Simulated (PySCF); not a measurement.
Isomers of C6H9FO2. Method used: PBE0-D3(BJ)/def2-SVP geometry optimisation, gas phase (PySCF 2.14.0). One conformer each; no zero-point energy, no entropy. No frequencies were run at this level. Point groups hold within 0.08 Å.

**Question.** Rank from lowest to highest electronic energy at this level (kcal/mol).
A. `[CH3:1][O:2][C@@H:3]1[CH:4]=[CH:5][O:6][CH2:7][C@H:8]1[F:9]` with C1–O2–C3–C4 -166°, O2–C3–C4–C5 -136°, C4–C5–O6–C7 -12°, C5–O6–C7–C8 43°, O6–C7–C8–F9 178°
B. `[F:1][C@@:2]1([CH:3]2[CH2:4][CH2:5]2)[CH2:6][O:7][CH2:8][O:9]1` with F1–C2–C3–C4 37°, C2–C3–C4–C5 -110°, F1–C2–C6–O7 109°, C2–C6–O7–C8 -16°, C6–O7–C8–O9 33°
C. `[CH3:1][O:2][C@@H:3]1[CH:4]=[CH:5][O:6][CH2:7][C@@H:8]1[F:9]` with C1–O2–C3–C4 -150°, O2–C3–C4–C5 -102°, C4–C5–O6–C7 12°, C5–O6–C7–C8 -44°, O6–C7–C8–F9 -175°
D. `[CH3:1][C@@H:2]1[O:3][CH2:4][CH2:5][C:6](=[O:7])[C@H:8]1[F:9]` with C1–C2–O3–C4 174°, C2–O3–C4–C5 63°, O3–C4–C5–C6 -54°, C4–C5–C6–O7 -128°
E. `[CH3:1][CH2:2][O:3][C:4]1=[C:5]([F:6])[CH2:7][O:8][CH2:9]1` with C1–C2–O3–C4 178°, C2–O3–C4–C5 0°
F. `[CH2:1]=[C:2]([O:3][C@H:4]([CH3:5])[F:6])[C:7]([CH3:8])=[O:9]` with C1–C2–O3–C4 -15°, C2–O3–C4–C5 -169°, C1–C2–C7–C8 -179°
G. `[CH2:1]=[CH:2][C@@:3]1([F:4])[CH2:5][O:6][CH2:7][CH2:8][O:9]1` with C1–C2–C3–F4 134°, C2–C3–C5–O6 175°, C3–C5–O6–C7 -56°, C5–O6–C7–C8 59°, O6–C7–C8–O9 -57°
H. `[CH3:1][C@@H:2]1[O:3][CH2:4][CH2:5][C:6](=[O:7])[C@@H:8]1[F:9]` with C1–C2–O3–C4 177°, C2–O3–C4–C5 62°, O3–C4–C5–C6 -56°, C4–C5–C6–O7 -119°

**Answer.** D (0.0), H (0.9), F (7.9), B (15.5), G (20.4), A (23.4), C (23.4), E (28.8).

As drawn, the lowest has a C=O bond, which the highest lacks; the highest has a C=C bond outside aromatic rings, which the lowest lacks. Neighbours under 2.5 kcal/mol apart (C[C@@H]1OCCC(=O)[C@H]1F and C[C@@H]1OCCC(=O)[C@@H]1F; CO[C@@H]1C=COC[C@H]1F and CO[C@@H]1C=COC[C@@H]1F) can change places with a better method, another conformer or zero-point energy. C[C@@H]1OCCC(=O)[C@H]1F and C[C@@H]1OCCC(=O)[C@@H]1F are stereoisomers, 0.9 kcal/mol apart in the conformers taken. CO[C@@H]1C=COC[C@H]1F and CO[C@@H]1C=COC[C@@H]1F are stereoisomers, 0.0 kcal/mol apart in the conformers taken.

| SMILES | E (Eh) | E rel (kcal/mol) | dipole (D) | point group | A, B, C (MHz) |
| --- | --- | --- | --- | --- | --- |
| C[C@@H]1OCCC(=O)[C@H]1F | -483.45907 | 0.0 | 2.98 | C1 | 2101, 1781, 1034 |
| C[C@@H]1OCCC(=O)[C@@H]1F | -483.45765 | 0.9 | 1.75 | C1 | 2339, 1557, 1208 |
| C=C(O[C@H](C)F)C(C)=O | -483.44645 | 7.9 | 3.35 | C1 | 3104, 995.4, 794.4 |
| F[C@@]1(C2CC2)COCO1 | -483.43429 | 15.5 | 1.05 | C1 | 3692, 1194, 1141 |
| C=C[C@@]1(F)COCCO1 | -483.42658 | 20.4 | 1.83 | C1 | 2843, 1346, 1254 |
| CO[C@@H]1C=COC[C@H]1F | -483.42176 | 23.4 | 0.60 | C1 | 2724, 1381, 963.5 |
| CO[C@@H]1C=COC[C@@H]1F | -483.42175 | 23.4 | 1.16 | C1 | 2641, 1448, 1071 |
| CCOC1=C(F)COC1 | -483.41314 | 28.8 | 1.84 | – | 3148, 1060, 809.6 |

**Question.** How do the relative energies change in single points at PBE0/pcSseg-1 (no added dispersion term) on the same geometries?

**Answer.** 
```
                  SMILES  PBE0-D3(BJ)/def2-SVP (kcal/mol)  PBE0/pcSseg-1 (kcal/mol)  shift
 C[C@@H]1OCCC(=O)[C@H]1F                              0.0                       0.0    0.0
C[C@@H]1OCCC(=O)[C@@H]1F                              0.9                       0.8   -0.1
   C=C(O[C@H](C)F)C(C)=O                              7.9                       6.2   -1.7
     F[C@@]1(C2CC2)COCO1                             15.5                      16.3   +0.8
      C=C[C@@]1(F)COCCO1                             20.4                      20.1   -0.3
   CO[C@@H]1C=COC[C@H]1F                             23.4                      23.6   +0.2
  CO[C@@H]1C=COC[C@@H]1F                             23.4                      23.7   +0.3
          CCOC1=C(F)COC1                             28.8                      29.7   +0.9
```

Each column counts from its own lowest isomer. The order is unchanged; the largest shift is 1.7 kcal/mol.

**Question.** As an exercise, what shares would exp(−E/RT) give at 2000 K from these electronic energies alone (no entropy, no degeneracies)?

**Answer.** RT = 3.974 kcal/mol: C[C@@H]1OCCC(=O)[C@H]1F 50.8 %, C[C@@H]1OCCC(=O)[C@@H]1F 40.6 %, C=C(O[C@H](C)F)C(C)=O 6.9 %, F[C@@]1(C2CC2)COCO1 1.0 %, C=C[C@@]1(F)COCCO1 0.3 %, CO[C@@H]1C=COC[C@H]1F 0.1 %, CO[C@@H]1C=COC[C@@H]1F 0.1 %, CCOC1=C(F)COC1 under 0.1 %.

Wall time of the runs with 18 atoms in the input: PBE0/pcSseg-1 NMR shielding (8 runs), 46 s to 2 min each; PBE0-D3(BJ)/def2-SVP geometry optimisation (8 runs), 2.3 to 7.8 min each. They ran on one thread of various Arm Neoverse and Intel Xeon processors. This isn't a like-for-like benchmark. The hosts were shared with other jobs.
